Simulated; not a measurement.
Species: the radon ion Rn0.9+. Configuration: [Ar] 3d10 4s(up 1, down 0.1) 4p6 4d10 4f14 5s2 5p6 5d10 6s2 6p6 (fractional occupations, a model configuration). Calculated with a radial shooting solver on a logarithmic mesh with Libxc functionals: scalar-relativistic Kohn-Sham, PBE, spin-polarised, spherical densities, finite nucleus; Fermi nuclear charge, rms radius 5.6915 fm.

Normalised radial functions P(r) = r R(r), r in bohr:

```
   r/bohr * 6s down (the largest magnitude, 0.892, reaches the edge; | marks zero)
 0.001942                             | *
  0.00304                             |  *
 0.004757                             |  *
 0.007446                             |  *
  0.01175                             | *
  0.01839                             *
  0.02878                         *   |
  0.04505                        *    |
  0.07051                             *
   0.1112                             |      *
   0.1741                             |*
   0.2725                   *         |
   0.4265                             |  *
   0.6676                             |             *
    1.053                  *          |
    1.649  *                          |
     2.58               *             |
    4.039                           * |
    6.322                             *
```

6s down: eigenvalue -31.993 eV, 5 radial nodes at r = 0.0173, 0.0702, 0.180, 0.401, 0.893 bohr, <r> = 1.79 bohr, 90 % of the charge inside 2.56 bohr.

Run time: the calculation behind this took 0.37 s of wall time on one thread (processor not recorded).
